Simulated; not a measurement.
Input (B3LYP-D3(BJ)/def2-TZVP):

Input:
```yaml
crystal:
  periodic: [false, false, false]
  atoms:
    - {symbol: Mn, position_ang: [-0.90752948, -0.76996349, -0.79065893]}
    - {symbol: O, position_ang: [0.15776527, 0.12803328, 0.13198749]}
    - {symbol: H, position_ang: [0.76466019, 0.63941893, 0.65759556]}
basis:
  gaussian:
    orbitals: def2-TZVP
hamiltonian:
  xc: b3lyp
  dispersion: d3bj
magnetization: {spin_polarized: true, initial_magnetization: 6}
relax: {f_tol: 0.002, max_steps: 150}
```

End of the output:

```
reference -33385.42310347 eV, -1226.8916695999 hartree; 20, 14 occupied and 62, 68 virtual orbitals, 682 factors
relax step  13: F+E_penalty+E_count = -33385.47429767 eV  Δ(F+E_penalty+E_count) = -2.784e-3 eV  max|allowed force component| = 7.557e-2 eV/Å  Δτ_max = 0.0293 Å  (32 SCF iters, accepted)
these checks for a lower state are left out or cut short: starts, cluster_reference, orbital_swaps, neighbouring_geometries, increment
integrals: 0.02 GiB planned
682 factors; their error is unknown
mean field: 0.28 GiB planned
mean field -33385.42331831 eV, -1226.8916774953 hartree, gradient 2.4e-5 eV, S^2 12.003472; 0 other end points of the search recorded, 0 dependent functions left out
the calculation of the forces begins
reference -33385.42351254 eV, -1226.8916846329 hartree; 20, 14 occupied and 62, 68 virtual orbitals, 682 factors
relax step  14: F+E_penalty+E_count = -33385.47479240 eV  Δ(F+E_penalty+E_count) = -4.947e-4 eV  max|allowed force component| = 2.829e-2 eV/Å  Δτ_max = 0.0196 Å  (32 SCF iters, accepted)
these checks for a lower state are left out or cut short: starts, cluster_reference, orbital_swaps, neighbouring_geometries, increment
integrals: 0.02 GiB planned
682 factors; their error is unknown
mean field: 0.28 GiB planned
mean field -33385.42334039 eV, -1226.8916783067 hartree, gradient 2.3e-5 eV, S^2 12.003469; 0 other end points of the search recorded, 0 dependent functions left out
the calculation of the forces begins
reference -33385.42353462 eV, -1226.8916854443 hartree; 20, 14 occupied and 62, 68 virtual orbitals, 682 factors
relax step  15: F+E_penalty+E_count = -33385.47485375 eV  Δ(F+E_penalty+E_count) = -6.135e-5 eV  max|allowed force component| = 6.744e-4 eV/Å  Δτ_max = 0.0080 Å  (33 SCF iters, accepted)
integrals: 0.02 GiB planned
682 factors; their error is unknown
mean field: 0.28 GiB planned
mean field evaluation 128: about -33385.1198 eV, gradient 9.5e0 eV
mean field -33385.42334039 eV, -1226.8916783067 hartree, gradient 3.5e-5 eV, S^2 12.003469; 1 other end points of the search recorded, 0 dependent functions left out
the calculation of the forces begins
reference -33385.42353462 eV, -1226.8916854443 hartree; 20, 14 occupied and 62, 68 virtual orbitals, 682 factors
Total energy: -33385.47504797 eV, -1226.8935785253 hartree
Atom 0 at    -0.913554    -0.878179    -0.806473 Å, force     0.000341    -0.000028     0.000263 eV/Å
Atom 1 at     0.094191     0.368737     0.107163 Å, force    -0.000160     0.000675    -0.000055 eV/Å
Atom 2 at     0.834259     0.506931     0.698234 Å, force    -0.000181    -0.000646    -0.000207 eV/Å
Dipole moment:     0.014354    -0.260775    -0.015604 e Å
```

The spin state was set by rule; other spins were not relaxed.
